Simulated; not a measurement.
Reactions of CH6AlFGeO, SMILES `C[O][GeH]([F])[AlH2]`.

Program: an electronic-structure code. Geometries: PBE0-D4/def2-TZVP. ΔE: electronic, gas phase. CBS: MP2 limit from def2 TZ/QZ plus the TZ coupled-cluster correction, frozen cores. This one scheme is used for every species. DFT in def2-TZVPP. Elements past krypton have def2 core potentials. For Ge, Sb, Se outer-core shells are correlated without core-valence functions, which leaves a few kJ/mol of doubt a bond. Scalar relativity is left out up to krypton. One conformer a species, not always the lowest.

| reaction | PBE-D4 (kcal/mol) | HF/CBS(def2) (kcal/mol) |
| --- | --- | --- |
| `C[O][GeH]([F])[AlH2]` + CH₃OH → `C[O][GeH]([F])[O]C` + `[AlH3]` | -0.7 | -9.5 |
| `C[O][GeH]([F])[AlH2]` + H–F → `C[O][GeH]([F])[F]` + `[AlH3]` | -8.0 | -19.7 |
| `C[O][GeH]([F])[AlH2]` + `CNC=N` → `C[NH][GeH]([F])[O]C` + `N=[CH][AlH2]` | 13.1 | 3.7 |
| `C[O][GeH]([F])[AlH2]` + `[CH3][AlH][SiH2]S` → `C[O][GeH]([F])[SH]` + `[CH3][AlH][SiH2][AlH2]` | -0.7 | 3.1 |
| `C[O][GeH]([F])[AlH2]` + `CB(C)O` → `C[O][GeH]([OH])[F]` + `C[B](C)[AlH2]` | 39.1 | 36.7 |
| `C[O][GeH]([F])[AlH2]` → `[F][GeH2][AlH2]` + `C=O` | 35.6 | 30.9 |
| `C[O][GeH]([F])[AlH2]` + `CCC(C)C#N` → `C[O][GeH]([F])[C]#N` + `CC[CH](C)[AlH2]` | 12.0 | 10.4 |
| `C[O][GeH]([F])[AlH2]` + `[F][SbH][SeH]` → `C[O][GeH]([F])[SeH]` + `[F][SbH][AlH2]` | -0.8 | -2.1 |
| `C[O][GeH]([F])[AlH2]` → `[F][AlH2]` + `C[O][GeH]` | 1.8 | -0.9 |
| `C[O][GeH]([F])[AlH2]` + `C[O][SbH][F]` → `C[O][GeH]([F])[O]C` + `[F][SbH][AlH2]` | -5.3 | -11.2 |

(1) Give the CCSD(T)/CBS values in the same order. (Estimate.)

Largest T1 diagnostic: 0.016, for `C[O][GeH]`.

Answers

(1) The program gave: -5.2, -10.7, 4.6, 1.0, 37.7, 37.0, 9.1, -1.6, 0.6, -7.5 kcal/mol.

Wall-clock times of runs on species here (2 to 16 atoms): PBE-D4/def2-TZVPP single point (26 runs), 0.2 to 21 s each on 2 to 4 threads, plus one NVIDIA H100 GPU for 3 of the runs; PBE0-D4/def2-TZVP vibrational analysis (18 runs), 1.2 s to 4.7 min each on 2 to 4 threads, plus one NVIDIA H100 GPU for one of the runs. They ran on various AMD EPYC, Arm Neoverse and Intel Xeon processors (where recorded). Some hosts and some GPUs were shared with other jobs. The program was a development build.
